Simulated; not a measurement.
Species: Sg23+. Configuration: [Xe] 4f14 5d10 5f(5/2: 4, 7/2: 0) 6s1 (not the ground configuration). Method: Dirac Kohn-Sham, PBE, spin-unpolarised, spherical densities, finite nucleus; Fermi nuclear charge, rms radius 5.97 fm (estimated from 0.836 A^(1/3) + 0.57 fm); computed with a radial shooting solver on a logarithmic mesh with Libxc functionals.

Unscreened Slater integrals over Kohn-Sham orbitals (cm^-1). Large and small components are both included. Empty in this configuration: 5f7/2.

| integral | value |
|---|---|
| F0(5f5/2,5f5/2) | 287090 |
| F2(5f5/2,5f5/2) | 149420 |
| F4(5f5/2,5f5/2) | 101520 |
| F0(5f5/2,6s1/2) | 240420 |
| G3(5f5/2,6s1/2) | 55020 |
| F0(5f5/2,5d5/2) | 298920 |
| F2(5f5/2,5d5/2) | 155590 |
| F4(5f5/2,5d5/2) | 105960 |
| G1(5f5/2,5d5/2) | 192840 |
| G3(5f5/2,5d5/2) | 123540 |
| G5(5f5/2,5d5/2) | 90034 |
| F0(5f5/2,5d3/2) | 303150 |
| F2(5f5/2,5d3/2) | 156680 |
| G1(5f5/2,5d3/2) | 194480 |
| G3(5f5/2,5d3/2) | 123990 |
| F0(5f5/2,5f7/2) | 285170 |
| F2(5f5/2,5f7/2) | 148490 |
| F4(5f5/2,5f7/2) | 100900 |
| G2(5f5/2,5f7/2) | 148040 |
| G4(5f5/2,5f7/2) | 100640 |
| G6(5f5/2,5f7/2) | 75672 |
| F0(6s1/2,6s1/2) | 216390 |
| F0(6s1/2,5d5/2) | 246440 |
| G2(6s1/2,5d5/2) | 46152 |
| F0(6s1/2,5d3/2) | 248430 |
| G2(6s1/2,5d3/2) | 41217 |
| F0(6s1/2,5f7/2) | 239470 |
| G3(6s1/2,5f7/2) | 56746 |
| F0(5d5/2,5d5/2) | 312980 |
| F2(5d5/2,5d5/2) | 165930 |
| F4(5d5/2,5d5/2) | 114510 |
| F0(5d5/2,5d3/2) | 317930 |
| F2(5d5/2,5d3/2) | 168110 |
| G2(5d5/2,5d3/2) | 167140 |
| G4(5d5/2,5d3/2) | 115400 |
| F0(5d5/2,5f7/2) | 296710 |
| F2(5d5/2,5f7/2) | 154210 |
| F4(5d5/2,5f7/2) | 104940 |
| G1(5d5/2,5f7/2) | 191430 |
| G3(5d5/2,5f7/2) | 122470 |
| G5(5d5/2,5f7/2) | 89227 |
| F0(5d3/2,5d3/2) | 323250 |
| F2(5d3/2,5d3/2) | 171010 |
| F0(5d3/2,5f7/2) | 300800 |
| F2(5d3/2,5f7/2) | 155060 |
| G3(5d3/2,5f7/2) | 122060 |
| G5(5d3/2,5f7/2) | 88825 |
| F0(5f7/2,5f7/2) | 283300 |
| F2(5f7/2,5f7/2) | 147650 |
| F4(5f7/2,5f7/2) | 100370 |
| F6(5f7/2,5f7/2) | 75475 |

Run time: the calculation behind this took 0.37 s (wall time) on one thread (processor not recorded).
